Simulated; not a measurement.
C₁₀H₁₀O₂Ru⁺, that is Ru(C5H4Me)(CO)2(vinyl) with one electron fewer. Charge 1, multiplicity 2. Geometry PBE-D4/def2-SVP, that of the neutral singlet; atoms count from 1.

Cartesian coordinates in Å:
```
Ru 0.1333 -0.2226 0.4908
C 0.7521 0.9767 -1.3786
C 1.5724 2.2323 -1.3956
C 1.2351 -0.3621 -1.5222
C 0.1000 -1.2596 -1.5516
C -1.0834 -0.4701 -1.4386
C -0.6959 0.9044 -1.3079
H 1.1248 3.0202 -0.7597
H 1.6372 2.6341 -2.4290
H 2.6038 2.0463 -1.0403
H 2.2886 -0.6542 -1.6129
H 0.1396 -2.3497 -1.6629
H -2.1092 -0.8561 -1.4094
H -1.3739 1.7628 -1.2263
C 0.4528 1.0829 1.7682
O 0.6612 1.9317 2.5399
C 1.0540 -1.4826 1.4924
O 1.6573 -2.2859 2.0844
C -1.6239 -0.6715 1.5022
C -1.9377 -1.7199 2.2854
H -2.4171 0.0801 1.3105
H -1.2156 -2.5075 2.5576
H -2.9555 -1.8297 2.7036
```

In the def2 sets Ru takes a core potential; there is no spin–orbit coupling.

**Question.** Estimate the Mulliken populations from the PBE0/def2-SVP orbitals of the program.

**Answer.** 
| atom | charge (e) | spin (α − β) | d electrons |
| --- | --- | --- | --- |
| Ru1 | -0.51 | 0.53 | 7.08 |
| C2 | -0.18 | -0.01 | – |
| C3 | 0.05 | 0.00 | – |
| C4 | 0.00 | 0.01 | – |
| C5 | 0.01 | 0.04 | – |
| C6 | 0.05 | -0.02 | – |
| C7 | 0.00 | 0.05 | – |
| H8 | 0.08 | 0.00 | – |
| H9 | 0.11 | 0.00 | – |
| H10 | 0.08 | 0.00 | – |
| H11 | 0.10 | 0.00 | – |
| H12 | 0.11 | 0.00 | – |
| H13 | 0.11 | 0.00 | – |
| H14 | 0.10 | 0.00 | – |
| C15 | 0.30 | -0.02 | – |
| O16 | 0.01 | 0.05 | – |
| C17 | 0.29 | -0.01 | – |
| O18 | -0.01 | -0.01 | – |
| C19 | -0.09 | 0.00 | – |
| C20 | 0.02 | 0.43 | – |
| H21 | 0.12 | 0.00 | – |
| H22 | 0.12 | -0.02 | – |
| H23 | 0.12 | -0.02 | – |
Mulliken values depend strongly on the basis.

**Question.** Where does the spin sit?

**Answer.** Summed by element: Ru 0.53, C 0.47, H -0.04, O 0.05, of 1 unpaired in all. Largest on single atoms: Ru1 0.53, C20 0.43, O16 0.05.

**Question.** And the Mayer bond orders between heavy atoms (over 0.3)?

**Answer.** Ru1–C2 0.35 (2.31 Å); Ru1–C4 0.39 (2.30 Å); Ru1–C5 0.42 (2.29 Å); Ru1–C6 0.35 (2.29 Å); Ru1–C7 0.39 (2.28 Å); Ru1–C15 1.12 (1.85 Å); Ru1–C17 1.18 (1.85 Å); Ru1–C19 1.04 (2.08 Å); C2–C3 1.11 (1.50 Å); C2–C4 1.17 (1.43 Å); C2–C7 1.08 (1.45 Å); C4–C5 1.06 (1.45 Å); C5–C6 1.14 (1.43 Å); C6–C7 1.13 (1.43 Å); C15–O16 2.41 (1.17 Å); C17–O18 2.40 (1.17 Å); C19–C20 1.67 (1.35 Å).
